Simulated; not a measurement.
Reactions of CH$_{5}$FOSn (`[CH3][SnH]([OH])[F]`).

Calculated with an electronic-structure code (gas phase, PBE0-D4/def2-TZVP geometries, no zero-point term in ΔE). CCSD(T)/CBS is the MP2 limit (def2-TZVPP, def2-QZVPP) plus CCSD(T) − MP2 in def2-TZVPP, frozen cores. This one scheme is used for every species. Functionals use def2-TZVPP. Triplets are unrestricted, without spin–orbit coupling. Elements past krypton have def2 core potentials. For Ga, Sn outer-core shells are correlated without core-valence functions, which leaves a few kJ/mol of doubt a bond. Scalar relativity is left out up to krypton. One conformer a species, not always the lowest.

```
                                                                                   reaction  CCSD(T)/CBS(def2) (eV)
                           `[CH3][SnH]([OH])[F]` + `CCOCC` → `CC[O][SnH]([CH3])[F]` + `CCO`                    0.13
                    `[CH3][SnH]([OH])[F]` + `BC(=C)Cl` → `[BH2][SnH]([OH])[F]` + `C=C(C)Cl`                       ?
                                `[CH3][SnH]([OH])[F]` + NH₃ → `[CH3][SnH]([NH2])[OH]` + H–F                       ?
                                  `[CH3][SnH]([OH])[F]` + H₂S → `[CH3][SnH]([F])[SH]` + H₂O                   -0.41
                                `[CH3][SnH]([OH])[F]` → `[CH2]` (triplet) + `[OH][SnH2][F]`                       ?
                               `[CH3][SnH]([OH])[F]` + `OCC=S` → `COCC=S` + `[OH][SnH2][F]`                    1.03
                                 `[CH3][SnH]([OH])[F]` + H₂S → `[CH3][SnH]([OH])[SH]` + H–F                   -0.04
              `[CH3][SnH]([OH])[F]` + `C[SiH2]N(C)C` → `C[N](C)[SnH]([OH])[F]` + `C[SiH2]C`                    0.41
                                  `[CH3][SnH]([OH])[F]` + NH₃ → `[NH2][SnH]([OH])[F]` + CH₄                   -0.17
`[CH3][SnH]([OH])[F]` + `C[O][Ga]([SH])[O]C` → `C[O][SnH]([CH3])[OH]` + `C[O][Ga]([F])[SH]`                    0.14
```

**Question.** Fill in the missing values. (Best estimate.)

**Answer.** The calculation gave: `[CH3][SnH]([OH])[F]` + `BC(=C)Cl` → `[BH2][SnH]([OH])[F]` + `C=C(C)Cl`: +0.58 eV; `[CH3][SnH]([OH])[F]` + NH₃ → `[CH3][SnH]([NH2])[OH]` + H–F: +0.67 eV; `[CH3][SnH]([OH])[F]` → `[CH2]` (triplet) + `[OH][SnH2][F]`: +4.97 eV.

Largest T1 diagnostic: 0.016, for `OCC=S`.

Wall-clock times of runs on species here (2 to 16 atoms): PBE0-D4/def2-TZVPP single point (26 runs), 0.15 to 47 s each on 2 to 4 threads, plus one NVIDIA H100 GPU for 5 of the runs; MP2/def2-QZVPP single point (20 runs), 3.7 to 37 s each on 2 to 4 threads, plus one NVIDIA H100 GPU for 6 of the runs; PBE0-D4/def2-TZVP relaxation (26 runs), 0.6 s to 2.9 min each on 2 to 4 threads, plus one NVIDIA H100 GPU for 6 of the runs; PBE0-D4/def2-TZVP vibrational analysis (21 runs), 0.8 s to 3.1 min each on 2 to 4 threads, plus one NVIDIA H100 GPU for 2 of the runs. They ran on various AMD EPYC, Arm Neoverse and Intel Xeon processors (where recorded). Some hosts and some GPUs were shared, and the program was a development build.
